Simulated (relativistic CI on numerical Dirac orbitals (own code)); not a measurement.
## One change at a time: At53+

Base calculation: Dirac-Coulomb-Breit CI, separate exchange-only KLI orbitals for each configuration, a model potential for QED, unscaled Slater integrals.

Configurations in the expansion (outside the closed core [Ar] 3d10): 4s2.4p2, 4s.4p3, 4s2.4p.4d, 4p4, 4s2.4d2, 4s2.4p.4f, 4s.4p2.4d, 4s2.4f2, 4s.4p2.4f, 4p2.4d2, 4s2.4d.4f, 4p3.4d, 4s.4p.4d2, 4p2.4f2, 4p3.4f, 4s.4p.4d.4f. Levels of other configurations are missing.

Variants: (1) Breit term removed; (2) QED terms removed. Shifts of the energy above 4s2.4p2 3P_0, in eV, for the lowest level and the first level of each name with at least 55 % of one term (blank where a level changes its place among those of its configuration and J or its character, or is not in the variant):

| Level | Base | Δ(1) | Δ(2) |
| --- | --- | --- | --- |
| 4s2.4p2 3P_0 | 0.000 | 0.000 | 0.000 |
| 4s2.4p2 3P_1 | 196.875 | +2.088 | -0.129 |
| 4s2.4p2 1D_2 | 202.213 | +2.175 | -0.128 |
| 4s2.4p.4d 3F°_2 | 389.669 | +2.902 | +0.367 |
| 4s2.4p2 3P_2 | 403.163 | +4.177 | -0.242 |
| 4s2.4p2 1S_0 | 414.648 | +4.077 | -0.241 |
| 4s.4p3 3D°_3 | 526.530 | +2.522 | +1.946 |
| 4s.4p3 3P°_0 | 533.643 | +2.286 | +1.934 |
| 4s.4p3 1D°_2 | 545.534 | +2.528 | +1.877 |
| 4s2.4p.4d 3P°_0 | 609.663 | +4.710 | +0.323 |
| 4s2.4p.4d 3F°_4 | 636.174 | +5.842 | +0.142 |
| 4s2.4p.4f 3G_3 | 652.508 | +4.290 | +0.417 |
| 4s2.4p.4d 3D°_3 | 659.072 | +5.750 | +0.175 |
| 4s2.4p.4d 1P°_1 | 662.613 | +5.625 | +0.178 |

At this charge energies of transitions that change n are usually good to better than 1 %, and those within a shell (Δn = 0) to a few per cent.

Ionisation energy from the two ground configurations alone: base 3311.93 eV; Breit term removed 3317.14 eV. The NIST ASD value (theoretical) is 3312 eV.

LS names give the leading component of a level, which can be under half, so a name can repeat, a term be missing and a line seem to break the LS rules.

Cost: 3 timed runs behind this took 1 to 1.4 s of wall time each, on one thread (processor not recorded).
